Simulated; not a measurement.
The numbers below are computed, except where a source is named.
All-electron atom: Md XIV in [Hg] 5f6 6p2. Code: a radial shooting solver on a logarithmic mesh with Libxc functionals. Model: non-relativistic Kohn-Sham, LDA (Slater exchange, Perdew-Wang correlation), spin-unpolarised, spherical densities, point nucleus; relativity is left out, which matters for an element this heavy.

Unscreened Slater integrals over Kohn-Sham orbitals (eV). Empty in this configuration: 6d.

integral,value
"F0(6p,6p)",18.734
"F2(6p,6p)",10.370
"F0(6p,6s)",19.197
"G1(6p,6s)",13.432
"F0(6p,5f)",21.772
"F2(6p,5f)",8.9129
"G2(6p,5f)",3.6402
"G4(6p,5f)",3.1116
"F0(6p,5d)",22.434
"F2(6p,5d)",8.0451
"G1(6p,5d)",2.0944
"G3(6p,5d)",2.1669
"F0(6p,6d)",17.634
"F2(6p,6d)",9.5499
"G1(6p,6d)",11.754
"G3(6p,6d)",7.5713
"F0(6s,6s)",19.715
"F0(6s,5f)",22.634
"G3(6s,5f)",3.9644
"F0(6s,5d)",23.374
"G2(6s,5d)",2.5878
"F0(6s,6d)",17.989
"G2(6s,6d)",8.8151
"F0(5f,5f)",29.796
"F2(5f,5f)",15.446
"F4(5f,5f)",10.383
"F6(5f,5f)",7.7471
"F0(5f,5d)",31.879
"F2(5f,5d)",16.435
"F4(5f,5d)",11.062
"G1(5f,5d)",20.412
"G3(5f,5d)",12.920
"G5(5f,5d)",9.3427
"F0(5f,6d)",19.966
"F2(5f,6d)",7.3739
"F4(5f,6d)",4.0313
"G1(5f,6d)",2.4651
"G3(5f,6d)",2.4318
"G5(5f,6d)",2.0434
"F0(5d,5d)",34.543
"F2(5d,5d)",18.357
"F4(5d,5d)",12.607
"F0(5d,6d)",20.500
"F2(5d,6d)",6.5810
"F4(5d,6d)",3.3173
"G0(5d,6d)",1.3219
"G2(5d,6d)",1.7830
"G4(5d,6d)",1.5813
"F0(6d,6d)",16.766
"F2(6d,6d)",9.2008
"F4(6d,6d)",6.4164

Derived for the open shells (J is the average intra-shell exchange parameter used in DFT+U). 5f: F4/F2 = 0.672, F6/F2 = 0.502, J = (286 F2 + 195 F4 + 250 F6)/6435 = 1.302 eV. 6p: J = F2/5 = 2.074 eV.

Timing: the run behind this took 0.14 s on one thread (processor not recorded).
